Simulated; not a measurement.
Species: the cadmium ion Cd19+. Configuration: [Ar] 3d10 4s1. Calculated with a radial shooting solver on a logarithmic mesh with Libxc functionals: scalar-relativistic Kohn-Sham, PBEsol, spin-polarised, spherical densities, point nucleus; open shells are filled with parallel spins first (spin-orbit coupling, left out, can overturn this in heavy ions).

Local quantities along the radius. ELF = 1/(1 + alpha^2) is the electron localisation function; alpha = (tau - tau_W)/tau_unif compares the Pauli kinetic energy density with that of the uniform gas (summed over spins). tau is taken from the large components.

r (bohr)    ELF    alpha
0.00134   1.000  0.02227
0.001703  0.999  0.02257
0.002183  0.999  0.02339
0.002797  0.999  0.02486
0.003556  0.999  0.02715
0.004557  0.999  0.03082
0.005793  0.999  0.03633
0.007423  0.998  0.04536
0.009513  0.996  0.06047
0.01209   0.993  0.08619
0.0155    0.982   0.1366
0.01986   0.945   0.2408
0.02525   0.828   0.4561
0.03235   0.556   0.8934
0.04146   0.333    1.414
0.0527    0.346    1.375
0.06753   0.562   0.8823
0.08585   0.740   0.5934
0.11      0.736   0.5986
0.141     0.496    1.008
0.1792    0.304    1.514
0.2297    0.486    1.028
0.2943    0.740   0.5920
0.3741    0.780   0.5308
0.4794    0.605   0.8072
0.6144    0.240    1.781
0.781     0.249    1.738
1.001     0.702   0.6519
1.272     0.919   0.2973
1.63      0.950   0.2290
2.089     0.890   0.3523

On this mesh the ELF has minima near r = 0.047, 0.18, 0.69 bohr, which separate the shells, and maxima near 0.098 (0.76), 0.33 (0.78), 1.6 (0.95).

Time and hardware: the run behind this took 0.22 s of wall time on one thread (processor not recorded).
